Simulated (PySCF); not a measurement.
Several compounds and their computed core spectra got separated.

Level of theory: delta-SCF UKS SCAN, pcX-2 on the ionised atom, pcseg-1 elsewhere, spin-free X2C in PySCF. Geometries: PBE0-D3(BJ)/def2-SVP; isolated species, one conformer each.

Line lists (1s up to Mg, 2p3/2 beyond, nothing for Ge; areas count atoms within a level, one atom standing for each set equivalent by bonding):
1. C 1s: 290.23 (area 1), 290.76 (area 1), 290.87 (area 1), 291.49 (area 1), 292.16 (area 1), 292.16 (area 1) eV; O 1s: 538.00 eV
2. C 1s: 290.74 (area 1), 290.83 (area 1), 290.99 (area 1), 292.44 (area 1), 293.80 (area 1), 294.46 (area 1) eV; O 1s: 538.88 (area 1), 539.00 (area 1) eV; F 1s: 692.25 eV
3. C 1s: 289.95 (area 1), 289.96 (area 1), 290.79 (area 1), 290.93 (area 1), 295.57 (area 1) eV; F 1s: 692.93 eV
4. C 1s: 293.67 eV; F 1s: 692.86 eV

Structures:
A. `FCCF` (C2H4F2)
B. `F[C@@]1(C2CC2)COCO1` (C6H9FO2)
C. `FC(F)C1=[CH][GeH2][CH]=C1` (C5H6F2Ge)
D. `C#CC[C@@H]1CCO1` (C6H8O)

Question: Which list belongs to which compound?

Answer: 
- 1 = D: no other candidate has this set of levels. C 1s: 290.23 terminal alkyne carbon, 290.76 alkyne carbon, 290.87 four-membered-ring carbon, 291.49 propargylic carbon, 292.16 sp3 carbon bound to oxygen, 292.16 sp3 carbon bound to oxygen; O 1s: 538.00 cyclic ether oxygen.
- 2 = B: no other candidate has this set of levels. C 1s: 290.74 three-membered-ring carbon, 290.83 three-membered-ring carbon, 290.99 three-membered-ring carbon, 292.44 sp3 carbon bound to oxygen, 293.80 sp3 carbon bearing two oxygens, 294.46 sp3 C–F carbon; O 1s: 538.88 cyclic ether oxygen, 539.00 cyclic ether oxygen; F 1s: 692.25 alkyl fluorine.
- 3 = C: no other candidate has these counts of sites. C 1s: 289.95 alkene CH carbon, 289.96 alkene CH carbon, 290.79 alkene CH carbon, 290.93 fully substituted alkene carbon, 295.57 CHF2 carbon; F 1s: 692.93 fluorine of a CF2 group (×2).
- 4 = A: no other candidate has these counts of sites. C 1s: 293.67 sp3 C–F carbon (×2); F 1s: 692.86 alkyl fluorine (×2).

3 of these hole states are spin-contaminated (⟨S²⟩ up to 0.90, against 0.75; counted from 0.85) and less certain.

Time and hardware: 4 timed runs behind this (inputs of 8 to 18 atoms) took 12 s to 4.9 min of wall time each, on one thread of Arm Neoverse N1 or Intel Xeon at 2.5 GHz (where recorded). Some hosts were shared with other jobs, which can slow a run.
